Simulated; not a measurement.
Correlation energies from several functionals, in hartree. Species: C4+ [He]; Cs [Xe] 6s1; Mn2+ [Ar] 3d5. Calculated with a radial shooting solver on a logarithmic mesh with Libxc functionals: non-relativistic Kohn-Sham, r2SCAN, spin-polarised, spherical densities, point nucleus; meta-GGA in the generalised Kohn-Sham scheme. Every spin shell is full or empty, so the densities are truly spherical. Functionals are evaluated on that one density, not self-consistently.

functional	C4+	Cs	Mn2+
PW92	-0.17292	-5.2571	-1.9773
VWN5	-0.17385	-5.2794	-1.9874
PZ	-0.17233	-5.2578	-1.9658
PBE	-0.047026	-2.9568	-1.0075
P86	-0.058419	-3.3569	-1.1383
PW91	-0.057087	-3.1919	-1.1003
revTPSS	-0.050242	-2.9927	-1.0282
r2SCAN	-0.042877	-2.9675	-1.0084
Tao-Mo	-0.032622	-2.8579	-0.95000

Timing: 3 timed runs behind this took 0.07 to 0.28 s of wall time each, on one thread (processor not recorded).
